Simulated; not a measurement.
```yaml
crystal:
  periodic: [true, true, true]
  atoms:
    - {symbol: C, position_ang: [-1.818950, 0.995271, -0.676260]}
    - {symbol: Al, position_ang: [-0.637883, 0.881186, 0.877021]}
    - {symbol: Ge, position_ang: [1.372051, -0.604612, 0.841510]}
    - {symbol: N, position_ang: [1.665015, -1.550236, -0.740671]}
    - {symbol: H, position_ang: [-1.514588, 0.348630, -1.502199]}
    - {symbol: H, position_ang: [-1.859492, 2.024404, -1.050605]}
    - {symbol: H, position_ang: [-2.845434, 0.730771, -0.399126]}
    - {symbol: H, position_ang: [-0.973828, 1.752698, 2.169556]}
    - {symbol: H, position_ang: [1.308866, -1.691759, 1.940275]}
    - {symbol: H, position_ang: [2.683022, 0.182108, 1.077548]}
    - {symbol: H, position_ang: [1.793038, -0.942594, -1.539936]}
    - {symbol: H, position_ang: [0.905083, -2.180867, -0.963012]}
basis:
  gaussian: {orbitals: def2-mTZVP}
hamiltonian: {xc: {name: B3LYP}}
output: {forces: true}
```

```sh
$ dft run in.yaml --threads 4 --pin off --events-out ev --progress --plain --max-ram 10444MiB
```

Q: How does the program answer? (Estimate.)

A: the program gave: The input was rejected before any iteration.
```
Error: YAML parse error: error: line 2 column 3: crystal: missing field `lattice` (a structure is typed as `lattice` and `atoms`, a molecule's as `atoms` in Å alone, or read from a run's directory, `checkpoint`)
 --> <input>:2:3
1 | crystal:
2 |   periodic: [true, true, true]
3 |   atoms:
4 |     - {symbol: C, position_ang: [-1.818950, 0.995271, -0.676260]}
```

B3LYP here is the variant with VWN-RPA as its local correlation; programs differ in this.
